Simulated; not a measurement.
A set of 12 reactions (group exchange), with CCSD(T)/CBS values in kJ/mol:

```json
{"reaction": "`BI` + `N=C(O)[SiH3]` → `B[SiH2]C(=N)O` + HI", "ΔE": "112.7"}
{"reaction": "`C#C[SiH]([SiH3])Cl` + `[AlH3]` → `[AlH2][SiH]([SiH3])Cl` + `C#C`", "ΔE": "27.4"}
{"reaction": "`O[SiH2][SiH2][SiH2]F` + `C1=NCC1` → `F[SiH2]C1C=NC1` + `O[SiH2][SiH3]`", "ΔE": "-3.2"}
{"reaction": "`BO[SiH](C)Br` + `CC(N)N` → `BO[SiH2]Br` + `CNC(C)N`", "ΔE": "87.8"}
{"reaction": "`CCCC(=O)O` + `C[SiH2]F` → `O=C(O)C[SiH2]F` + `CCC`", "ΔE": "8.3"}
{"reaction": "`[F][AlH][GeH3]` + `BCC=N` → `B[CH]([GeH3])C=N` + `[F][AlH2]`", "ΔE": "14.1"}
{"reaction": "`[CH3][Ge]([F])([F])[AlH2]` + Br₂ → `[AlH2][Br]` + `[CH3][Ge]([F])([F])[Br]`", "ΔE": "-325.3"}
{"reaction": "`C[B]([SiH3])[SnH3]` + `ClCI` → `[SnH3][I]` + `CB([SiH3])CCl`", "ΔE": "-181.4"}
{"reaction": "`FCB1N[SiH2]1` + `C#CC[TeH]` → `[TeH]B1N[SiH2]1` + `C#CCCF`", "ΔE": "-71.4"}
{"reaction": "`C[O][Sn]([OH])([F])[Cl]` + `CNCF` → `C[O][SnH]([F])[Cl]` + `CNC(O)F`", "ΔE": "62.4"}
{"reaction": "`[MgH][Cl]` + `CCC` → `C[CH](C)[MgH]` + HCl", "ΔE": "252.1"}
{"reaction": "`[AlH2]/[CH]=C/Cl` + `C=CF` → `F/C=[CH]/[AlH2]` + `C=CCl`", "ΔE": "-4.1"}
```

Computed with an electronic-structure code on PBE0-D4/def2-TZVP structures; ΔE is electronic, products minus reactants. CCSD(T)/CBS is the MP2 limit (def2-TZVPP, def2-QZVPP) plus CCSD(T) − MP2 in def2-TZVPP, frozen cores. This one scheme is used for every species. Double bonds are as drawn, so ΔE can hold a change between cis and trans. DFT in def2-TZVPP. def2 core potentials past Kr. For Br, Ge, I, Mg, Sn, Te outer-core shells are correlated without core-valence functions, which leaves a few kJ/mol of doubt a bond. Scalar relativity is left out up to krypton. One conformer a species, not always the lowest. Close contacts that the SMILES don't draw, and that count in the energies: Cl···B 2.32 Å in `CB([SiH3])CCl`.

Problem. Give the mean, mean absolute and largest difference (level minus CCSD(T)/CBS, kJ/mol) for: PBE0-D4, ωB97X-V, ωB97M-V, B2PLYP, PBE, r2SCAN, HF/def2-TZVPP, SCS-MP2/def2-TZVPP, CCSD/def2-TZVPP, HF/def2-QZVPP, SCS-MP2/def2-QZVPP, HF/CBS(def2), MP2/CBS(def2), CCSD/CBS(def2). (An estimate is asked.)

Solution. The calculation gave: 
```
             level  mean  mean absolute  largest
           PBE0-D4  -0.5            5.2    -14.3
           ωB97X-V  -0.6            4.4    -11.9
           ωB97M-V  -1.0            4.0    -13.0
            B2PLYP   1.4            2.8      6.4
               PBE   2.4            8.8     30.8
            r2SCAN   0.0            3.9     -9.6
     HF/def2-TZVPP  -0.4           12.1     37.7
SCS-MP2/def2-TZVPP  -1.1            4.4     12.8
   CCSD/def2-TZVPP  -1.4            3.0     -8.8
     HF/def2-QZVPP   0.4           11.7     39.1
SCS-MP2/def2-QZVPP   0.1            4.4     12.0
      HF/CBS(def2)   0.5           11.7     39.3
     MP2/CBS(def2)  -0.9            7.0    -19.5
    CCSD/CBS(def2)   0.3            1.7      5.5
```

The largest T1 diagnostic in the set is 0.014, for `N=C(O)[SiH3]` (customary mark 0.02).

CCSD(T)/CBS is a level of theory with its own doubt, and the functionals carry their triple-zeta basis error, so these figures describe this set and don't rank the functionals.

Wall times of runs on species here (2 to 15 atoms): PBE0-D4/def2-TZVPP single point (47 runs), 0.2 to 13 s each on 2 to 4 threads, plus one NVIDIA H100 GPU for 3 of the runs; CCSD(T)/def2-QZVPP single point (10 runs), 0.95 to 41 s each on 2 to 4 threads, plus one NVIDIA H100 GPU for one of the runs; wB97X-V/def2-TZVPP single point (47 runs), 0.6 to 19 s each on 2 to 4 threads, plus one NVIDIA H100 GPU for 3 of the runs; MP2/def2-QZVPP single point (37 runs), 4.3 to 61 s each on 2 to 4 threads, plus one NVIDIA H100 GPU for 3 of the runs; PBE0-D4/def2-TZVP relaxation (47 runs), 0.65 s to 3.1 min each on 2 to 4 threads, plus one NVIDIA H100 GPU for 3 of the runs; PBE0-D4/def2-TZVP vibrational analysis (34 runs), 1.5 s to 5.2 min each on 2 to 4 threads. They ran on various AMD EPYC, Arm Neoverse and Intel Xeon processors (where recorded). Some hosts and some GPUs were shared with other jobs. The program was a development build.
